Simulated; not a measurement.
Consider the ligand exchange at the Al–N bond: `B[NH][AlH][Cl]` + NH₃ → `[NH2][AlH][Cl]` + `BN`.

Program: an electronic-structure code. Geometries: PBE0-D4/def2-TZVP. ΔE: electronic, gas phase. CCSD(T)/CBS is the MP2 limit (def2-TZVPP, def2-QZVPP) plus CCSD(T) − MP2 in def2-TZVPP, frozen cores. This one scheme is used for every species. Functionals use def2-TZVPP. HSE06 is defined as in plane-wave codes. Each species was taken in one conformer, which may not be the lowest. Close contacts that the SMILES don't draw, and that count in the energies: H···Al 1.99 Å in `B[NH][AlH][Cl]`.

```csv
level,ΔE (kJ/mol),difference from CCSD(T)/CBS
PBE-D4,-21.3,0.6
revPBE-D4,-20.8,1.1
r2SCANh-D4,-21.4,0.5
HSE06-D4,-21.2,0.7
CAM-B3LYP-D4,-33.2,-11.3
B2PLYP,-31.7,-9.8
revPBE,-26.3,-4.4
r2SCAN,-21.9,0.0
PBE0,-23.8,-1.9
BHLYP,-36.6,-14.7
LC-ωPBE,-25.7,-3.8
CCSD(T)/def2-SVP,-21.3,0.6
HF/def2-TZVPP,-43.0,-21.1
SCS-MP2/def2-TZVPP,-27.1,-5.2
SCS-MP2/def2-QZVPP,-26.3,-4.4
CCSD/CBS(def2),-25.2,-3.3
CCSD(T)/CBS,-21.9,0
```

Largest T1 diagnostic among the species: 0.012.

Leaving LDA and LC-ωPBE aside and taking each functional with its dispersion term where it has one, the values spread over 12.4 kJ/mol, from CAM-B3LYP-D4 to revPBE-D4. LDA lies +5.3 kJ/mol from PBE without D4. In def2-TZVPP, CCSD(T) changes the Hartree–Fock value by +19.6 kJ/mol (the triples alone add +3.3 kJ/mol) and MP2 changes it by +19.3 kJ/mol. The D4 term adds +4.6 kJ/mol with B3LYP and +2.5 kJ/mol with PBE0; it sums over pairs of atoms, weighted by their polarisabilities, and B3LYP, whose exchange is more repulsive, gets the larger term.

B3LYP here is the variant with VWN-RPA as its local correlation; programs differ in this.

CCSD(T)/CBS has its own doubt, a few kJ/mol and more with outer-core shells, so smaller differences from it don't rank the levels.

Wall times of runs on species here (4 to 8 atoms): CCSD(T)/def2-SVP single point (4 runs), 0.35 to 1.2 s each; HSE06-D4/def2-TZVPP single point (2 runs), 0.65 to 1.2 s each; CAM-B3LYP-D4/def2-TZVPP single point (4 runs), 0.56 to 2.2 s each; r2SCANh-D4/def2-TZVPP single point (4 runs), 1.1 to 3.7 s each; MP2/def2-QZVPP single point (2 runs), 4.4 to 11 s each; PBE0-D4/def2-TZVP vibrational analysis (4 runs), 7.5 to 60 s each. They ran on 2 threads of AMD EPYC 7R13 or Intel Xeon 6975P-C (where recorded). Some hosts were shared, so the times are rough. The program was a development build.
